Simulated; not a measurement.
Born–Oppenheimer molecular dynamics of FGeH7O2Si (12 atoms, charge 0, multiplicity 1). It starts at the highest image of a converged band. Of that band: A structure lower than the first end lies on the path between it and the top, so the climb from that side starts below the end, which may itself be a saddle point or a shallow side well. Neighbouring images differ by up to 2.8 eV, so the band resolves the path poorly. A vibrational analysis at the climbing image gives one clearly imaginary mode, 730i cm⁻¹: a first-order saddle point.

All numbers below come from RKS BHLYP/def2-SVP.

```yaml
ensemble: NVE (velocity Verlet)
time_step: 0.5 fs
steps_asked: 200
starting_velocities_drawn_for: 300 K
seed: 10078
```

Frames 0.5 fs apart, positions in Å.

Velocities at 15 fs (Å/ps):

```
Ge -1.49 -0.07 0.55
O 1.35 4.61 -3.68
H 7.14 7.39 1.50
F 4.35 -0.52 5.08
H -25.81 -13.03 8.79
O 1.61 -2.05 -0.90
H 19.05 6.30 14.50
Si -0.24 0.09 -1.46
H -10.66 -12.56 -0.51
H -4.97 -8.93 -9.01
H -9.87 -0.46 -14.73
H 9.92 -6.55 -22.59
```

```xyz
12
Properties=species:S:1:pos:R:3 time_fs=15 energy_less_start_eV=0.135 T=196
Ge -0.256 -0.062 0.023
O 0.134 0.400 1.822
H -0.545 0.606 2.490
F 1.201 0.120 -0.832
H -0.997 1.174 -0.425
O -1.238 -1.431 -0.379
H -0.900 -2.287 -0.161
Si 1.514 -2.273 1.091
H 0.888 -3.122 0.029
H 2.977 -2.384 0.869
H 1.260 -3.064 2.341
H 0.736 -0.569 1.885
12
Properties=species:S:1:pos:R:3 time_fs=15.5 energy_less_start_eV=0.124 T=205
Ge -0.256 -0.062 0.023
O 0.135 0.402 1.821
H -0.541 0.610 2.490
F 1.203 0.120 -0.829
H -1.010 1.168 -0.420
O -1.238 -1.432 -0.379
H -0.890 -2.285 -0.153
Si 1.514 -2.273 1.091
H 0.883 -3.129 0.029
H 2.974 -2.388 0.865
H 1.255 -3.064 2.334
H 0.741 -0.572 1.873
12
Properties=species:S:1:pos:R:3 time_fs=16 energy_less_start_eV=0.112 T=214
Ge -0.257 -0.062 0.023
O 0.135 0.404 1.819
H -0.536 0.613 2.490
F 1.205 0.120 -0.827
H -1.024 1.161 -0.415
O -1.237 -1.433 -0.380
H -0.879 -2.283 -0.146
Si 1.514 -2.273 1.090
H 0.878 -3.135 0.029
H 2.972 -2.392 0.860
H 1.250 -3.065 2.326
H 0.746 -0.577 1.861
12
Properties=species:S:1:pos:R:3 time_fs=16.5 energy_less_start_eV=0.101 T=222
Ge -0.258 -0.062 0.024
O 0.136 0.406 1.817
H -0.531 0.616 2.489
F 1.208 0.120 -0.824
H -1.039 1.155 -0.410
O -1.236 -1.434 -0.380
H -0.868 -2.283 -0.139
Si 1.514 -2.273 1.089
H 0.872 -3.140 0.028
H 2.970 -2.395 0.855
H 1.246 -3.066 2.319
H 0.752 -0.582 1.848
12
Properties=species:S:1:pos:R:3 time_fs=17 energy_less_start_eV=0.091 T=230
Ge -0.259 -0.062 0.024
O 0.136 0.409 1.815
H -0.526 0.619 2.487
F 1.210 0.119 -0.822
H -1.055 1.148 -0.405
O -1.236 -1.435 -0.380
H -0.856 -2.282 -0.132
Si 1.514 -2.273 1.089
H 0.867 -3.145 0.028
H 2.968 -2.398 0.850
H 1.241 -3.068 2.312
H 0.759 -0.589 1.834
12
Properties=species:S:1:pos:R:3 time_fs=17.5 energy_less_start_eV=0.081 T=238
Ge -0.259 -0.062 0.024
O 0.137 0.411 1.814
H -0.520 0.621 2.486
F 1.213 0.119 -0.820
H -1.071 1.142 -0.400
O -1.235 -1.436 -0.381
H -0.845 -2.282 -0.125
Si 1.514 -2.273 1.088
H 0.862 -3.149 0.029
H 2.966 -2.401 0.844
H 1.236 -3.071 2.305
H 0.766 -0.597 1.820
12
Properties=species:S:1:pos:R:3 time_fs=18 energy_less_start_eV=0.068 T=248
Ge -0.260 -0.062 0.024
O 0.137 0.413 1.812
H -0.515 0.624 2.484
F 1.215 0.119 -0.817
H -1.087 1.135 -0.394
O -1.235 -1.437 -0.381
H -0.834 -2.280 -0.119
Si 1.513 -2.273 1.088
H 0.858 -3.152 0.029
H 2.965 -2.403 0.839
H 1.232 -3.074 2.299
H 0.774 -0.607 1.805
12
Properties=species:S:1:pos:R:3 time_fs=18.5 energy_less_start_eV=0.051 T=261
Ge -0.261 -0.062 0.025
O 0.138 0.415 1.810
H -0.511 0.626 2.482
F 1.218 0.119 -0.815
H -1.104 1.129 -0.388
O -1.234 -1.438 -0.381
H -0.824 -2.278 -0.114
Si 1.513 -2.273 1.088
H 0.854 -3.155 0.030
H 2.964 -2.404 0.833
H 1.228 -3.078 2.294
H 0.784 -0.620 1.789
12
Properties=species:S:1:pos:R:3 time_fs=19 energy_less_start_eV=0.025 T=282
Ge -0.262 -0.062 0.025
O 0.139 0.418 1.808
H -0.507 0.629 2.481
F 1.221 0.118 -0.813
H -1.121 1.122 -0.383
O -1.233 -1.439 -0.381
H -0.814 -2.275 -0.110
Si 1.513 -2.273 1.087
H 0.850 -3.156 0.032
H 2.963 -2.405 0.827
H 1.224 -3.083 2.289
H 0.794 -0.634 1.772
12
Properties=species:S:1:pos:R:3 time_fs=19.5 energy_less_start_eV=-0.013 T=311
Ge -0.263 -0.062 0.025
O 0.139 0.420 1.806
H -0.504 0.632 2.480
F 1.223 0.118 -0.810
H -1.137 1.116 -0.377
O -1.233 -1.440 -0.381
H -0.806 -2.270 -0.107
Si 1.512 -2.273 1.087
H 0.846 -3.155 0.034
H 2.962 -2.406 0.821
H 1.220 -3.088 2.285
H 0.806 -0.652 1.755
12
Properties=species:S:1:pos:R:3 time_fs=20 energy_less_start_eV=-0.067 T=353
Ge -0.263 -0.061 0.025
O 0.140 0.422 1.804
H -0.502 0.635 2.479
F 1.226 0.118 -0.808
H -1.154 1.109 -0.372
O -1.232 -1.441 -0.381
H -0.799 -2.264 -0.105
Si 1.512 -2.273 1.087
H 0.843 -3.154 0.036
H 2.962 -2.406 0.815
H 1.216 -3.094 2.282
H 0.820 -0.673 1.736
12
Properties=species:S:1:pos:R:3 time_fs=20.5 energy_less_start_eV=-0.139 T=409
Ge -0.264 -0.061 0.026
O 0.141 0.424 1.801
H -0.501 0.638 2.479
F 1.229 0.118 -0.806
H -1.170 1.102 -0.366
O -1.231 -1.443 -0.381
H -0.792 -2.257 -0.104
Si 1.512 -2.273 1.087
H 0.840 -3.151 0.038
H 2.961 -2.405 0.809
H 1.213 -3.100 2.280
H 0.836 -0.698 1.716
```

Of the whole run (100 fs, mean temperature of the second half 1701 K): The conserved energy stayed within 1.1 meV per atom of its start (net change -0.64 meV per atom), so the integration is sound. The kinetic energy rose, since the run started high on the potential surface and went downhill. It ends in pieces (FGeH3O2 + H4Si), so much of that is their flight and rotation, not heat. A run of 0.1 ps of so small a system gives no equilibrium averages. The orbitals stay closed-shell, which can raise the energy where a bond breaks towards radicals; this wasn't checked here.

The run took 3 min on 4 threads of AMD EPYC 9R45 96-Core Processor (Zen 5), with other jobs on the host, peak memory 0.36 GiB.
